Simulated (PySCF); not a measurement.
C$_{4}$H$_{12}$Si (SMILES CC(C)(C)[SiH3]), singlet, geometry from GFN2-xTB. Base run: PBE/6-31G, polarisability (PySCF).

Here is a job for PySCF.
```python
from pyscf import gto, scf, dft
from pyscf.prop import polarizability

mol = gto.Mole()
mol.atom = '''
    Si   -0.56510092    1.42493929    0.19070733
    C     0.13614822   -0.34330674   -0.04594660
    C     0.26496105   -1.04375089    1.30748371
    C    -0.79563848   -1.16368900   -0.93910662
    C     1.51657586   -0.27856812   -0.70109299
    H    -1.88547415    1.34113531    0.81852029
    H    -0.68058543    2.07775179   -1.11507091
    H     0.34041911    2.19321229    1.04764825
    H     0.66354638   -2.05092930    1.18085202
    H    -0.70353877   -1.12314413    1.79763605
    H     0.93574743   -0.49562166    1.96638012
    H    -1.78623990   -1.24558160   -0.49577049
    H    -0.89888493   -0.70309142   -1.91978728
    H    -0.40303668   -2.17154406   -1.07841278
    H     1.46151314    0.20047430   -1.67681373
    H     2.21344437    0.28550659   -0.08405286
    H     1.92222236   -1.28142964   -0.83905635
'''
mol.basis = '6-31g'
mol.verbose = 4
mol.build()

mf = dft.RKS(mol)
mf.xc = 'pbe'
mf.kernel()
alpha = mf.Polarizability().polarizability()[2, 2]
print('alpha_zz =', alpha)
```

The base was run again with changes. Order these runs by alpha_zz (bohr³), lowest first: functional = pbe0 | basis = 6-31+G* | basis = STO-3G | functional = lda,vwn | basis = cc-pVDZ | basis = 6-31G*.

basis = STO-3G (alpha_zz (bohr³) 30.99), functional = pbe0 (alpha_zz (bohr³) 61.71), basis = 6-31G* (alpha_zz (bohr³) 63.16), functional = lda,vwn (alpha_zz (bohr³) 63.59), basis = cc-pVDZ (alpha_zz (bohr³) 69.70), basis = 6-31+G* (alpha_zz (bohr³) 73.60)

Finite-field rows take the second difference of the energy in a field along z; a small field with loose convergence shows SCF noise divided by the square of the field, and a large one adds hyperpolarisability.
